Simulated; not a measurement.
Reactions of CH$_{6}$BClSi, SMILES `CB[SiH2]Cl`.

Gas-phase electronic energies from the program, PBE0-D4/def2-TZVP geometries. CCSD(T)/CBS is the MP2 limit (def2-TZVPP, def2-QZVPP) plus CCSD(T) − MP2 in def2-TZVPP, frozen cores. This one scheme is used for every species. Functionals use def2-TZVPP. For Br outer-core shells are correlated without core-valence functions, which leaves a few kJ/mol of doubt a bond. Scalar relativity is left out up to krypton. Each species was taken in one conformer, which may not be the lowest.

| reaction | CCSD(T)/CBS(def2) (kcal/mol) |
| --- | --- |
| `CB[SiH2]Cl` + `BNC` → `BN(C)[SiH2]Cl` + `BC` | -16.1 |
| `CB[SiH2]Cl` + H₂ → `CB[SiH3]` + HCl | 17.9 |
| `CB[SiH2]Cl` + HBr → `Cl[SiH2]BBr` + CH₄ | -22.3 |
| `CB[SiH2]Cl` + `CC[Si]S` → `CB[SiH2]CC` + `S[Si]Cl` | -9.2 |
| `CB[SiH2]Cl` + `OC1NCS1` → `CN1CSC1O` + `B[SiH2]Cl` | ? |
| `CB[SiH2]Cl` → `BC[SiH2]Cl` | -8.6 |
| `CB[SiH2]Cl` + `BOC(C)=O` → `CBOC(C)=O` + `B[SiH2]Cl` | -0.6 |
| `CB[SiH2]Cl` → `C[SiH2]BCl` | ? |
| `CB[SiH2]Cl` + `N[SiH2]N[SiH2]O` → `N[SiH2]N[SiH2]Cl` + `CB[SiH2]O` | ? |
| `CB[SiH2]Cl` + H₂ → `B[SiH2]Cl` + CH₄ | -3.8 |

(1) Fill in the missing values. (Best estimate.)

Largest T1 diagnostic: 0.015, for `BOC(C)=O`.

Results:

(1) The calculation gave: `CB[SiH2]Cl` + `OC1NCS1` → `CN1CSC1O` + `B[SiH2]Cl`: +10.4 kcal/mol; `CB[SiH2]Cl` → `C[SiH2]BCl`: +0.9 kcal/mol; `CB[SiH2]Cl` + `N[SiH2]N[SiH2]O` → `N[SiH2]N[SiH2]Cl` + `CB[SiH2]O`: +2.5 kcal/mol.

Wall-clock times of runs on species here (2 to 16 atoms): PBE0-D4/def2-TZVPP single point (23 runs), 0.05 to 6 s each on 2 to 4 threads, plus one NVIDIA H100 GPU for one of the runs; PBE0-D4/def2-TZVP vibrational analysis (19 runs), 0.15 s to 6.8 min each on 2 to 4 threads. They ran on various AMD EPYC, Arm Neoverse and Intel Xeon processors (where recorded). Some hosts and some GPUs were shared, and the program was a development build.
